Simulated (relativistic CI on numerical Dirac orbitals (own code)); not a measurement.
Th3+: resonant inelastic scattering at the O4,5 edge

Computed with this model: Dirac-Coulomb-Breit CI, orbitals from a KLI potential per configuration, QED by a radiative potential, valence Slater integrals scaled by 0.8, Kramers-Heisenberg scattering through one core-hole configuration in a parametric crystal field; configurations [Rn] 5f → [Xe] 4f14 5d9 5f2 6s2 6p6; 300 K; core-hole width 1.5 eV; summed over polarisations. Incident energies are the highest absorption maxima for each field (at most a few, so the weaker spin-orbit partner edge can be absent), on the computed scale of the free ion. Intensities are in per cent of the strongest line above 0.02 eV; levels within 1 cm⁻¹ are merged; final levels count from the ground level, the first row holds all elastic scattering, lines under 0.4 are left out and each table stops after 24 rows. The scale of the Slater integrals is a model choice and moves the terms in proportion.

Field parameters in Wybourne normalisation; cubic f-shell fields have B⁴₄ = √(5/14) B⁴₀ and B⁶₄ = −√(7/2) B⁶₀. The field is a parameter set, without covalency.

S is read from ⟨S²⟩ = S(S + 1).

Oh, B40 = 5010, B60 = 1460 cm⁻¹:

```csv
Final level (eV),Degeneracy,Irrep,S,100.6 eV,104.8 eV
0.000,2,Γ7,0.50,77.3,103.3
0.140,4,Γ8,0.50,48.9,100.0
0.474,2,Γ7,0.50,0.3,1.2
0.614,4,Γ8,0.50,2.2,9.5
0.749,2,Γ6,0.50,0.1,1.4
```

C2v, B20 = -1730, B22 = -860, B40 = -1640, B42 = 50, B44 = -1640, B60 = -860, B62 = -730, B64 = -1290, B66 = 540 cm⁻¹:

```
Final level (eV)  Degeneracy     S  100.5 eV  104.8 eV
           0.000           2  0.50     307.8     471.6
           0.097           2  0.50      33.1      87.8
           0.163           2  0.50      34.3     100.0
           0.461           2  0.50       1.4       4.0
           0.556           2  0.50       1.0       6.1
           0.618           2  0.50       0.6       2.5
           0.659           2  0.50       0.8       6.1
```

For the first field the strongest loss at the lowest incident energy is the level at 0.14 eV (S = 0.50, against 0.50 in the thermal ground state).
